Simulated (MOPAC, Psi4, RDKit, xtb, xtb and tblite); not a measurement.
Two geometries of SMILES c1coc(-c2ccc(-c3ccco3)o2)c1 (C12H8O3), singlet, relaxed at GFN2-xTB with one dihedral held; other torsions can differ between them too.

Structure A

```
23

C      4.1162    -0.7718    -1.1696
C      4.5548    -0.1855    -0.0229
O      3.5225     0.2071     0.7382
C      2.3902    -0.1438     0.0858
C      1.1060     0.2176     0.6588
C      0.5712    -0.0343     1.8950
C     -0.6756     0.6195     1.9294
C     -0.8127     1.2447     0.7132
C     -1.8750     2.0538     0.1875
C     -2.0123     2.6782    -1.0283
C     -3.2617     3.3344    -0.9909
C     -3.7913     3.0653     0.2342
O     -2.9623     2.2921     0.9554
O      0.2733     1.0116    -0.0557
C      2.7043    -0.7363    -1.1074
H      4.7163    -1.1760    -1.9587
H      5.5404     0.0058     0.3530
H      1.0142    -0.6266     2.6691
H     -1.3824     0.6357     2.7328
H     -1.3055     2.6617    -1.8315
H     -3.7032     3.9240    -1.7678
H     -4.7147     3.3540     0.6956
H      2.0123    -1.1098    -1.8336
```

Structure B

```
23

C      4.1111    -0.7645    -1.1598
C      4.5493    -0.1845    -0.0092
O      3.5163     0.2068     0.7530
C      2.3847    -0.1392     0.0971
C      1.1062     0.2207     0.6657
C      0.6676     0.2108     1.9662
C     -0.6371     0.7372     1.9484
C     -0.9058     1.0515     0.6371
C     -2.0753     1.6163     0.0278
C     -2.3451     1.9283    -1.2826
C     -3.6538     2.4573    -1.2961
C     -4.0838     2.4303    -0.0046
O     -3.1384     1.9241     0.8049
O      0.1568     0.7494    -0.1421
C      2.7000    -0.7275    -1.1002
H      4.7124    -1.1657    -1.9495
H      5.5347     0.0034     0.3689
H      1.2136    -0.1448     2.8156
H     -1.2983     0.8724     2.7791
H     -1.6853     1.7923    -2.1140
H     -4.1979     2.8086    -2.1486
H     -5.0063     2.7313     0.4508
H      2.0074    -1.0957    -1.8284
```

Problem. Which is lower in energy at the level PBE0-D3(BJ)/def2-SVP // GFN2-xTB in Psi4 1.11, and by how much?

Solution. B is lower, by 6.50 kJ/mol (dihedral O3–C4–C5–O14: 120° in A, 135° in B).

E(B) − E(A) in kJ/mol at the other levels, on the same two geometries: GFN2-xTB (xtb and tblite) -6.61; MMFF94 // GFN2-xTB (RDKit) -8.30; PBE0/def2-SVP // GFN2-xTB (Psi4) -6.39; PBE/def2-SVP // GFN2-xTB (Psi4) -6.89; PBE-D3(BJ)/def2-SVP // GFN2-xTB (Psi4) -7.02; UFF // GFN2-xTB (RDKit) -10.14; AM1, restricted, heats of formation // GFN2-xTB (MOPAC) -3.41; PM3, restricted, heats of formation // GFN2-xTB (MOPAC) -2.34; GFN1-xTB // GFN2-xTB (xtb) -8.03.
